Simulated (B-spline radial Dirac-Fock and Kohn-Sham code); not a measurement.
Calculated with a radial finite-basis atomic code, using the Dirac equation of a negative muon with reduced mass in the field of a spherical finite nucleus, with the Uehling potential to all orders; nuclear polarisation, deformation, hyperfine structure, self-energy, higher-order vacuum polarisation, relativistic recoil and electron screening are left out. The nuclear charge is a Fermi distribution (skin thickness 2.3 fm).

Problem. A muonic atom of atomic mass 248.07 u emits these computed lines: 2p3/2 → 1s1/2 6706 keV, 3d5/2 → 2p3/2 3249 keV, 4f7/2 → 3d5/2 1290 keV, 5g9/2 → 4f7/2 593.7 keV. Which element is it, and what rms charge radius was used?

Solution. Curium (Z = 96, nuclide ²⁴⁸Cm); the high transitions hardly feel the nucleus and fix Z. The 2p → 1s line lies 16850 keV below the value for a point nucleus without QED, which for this nuclear model gives a radius near 5.87 fm (5.8687 fm was used).
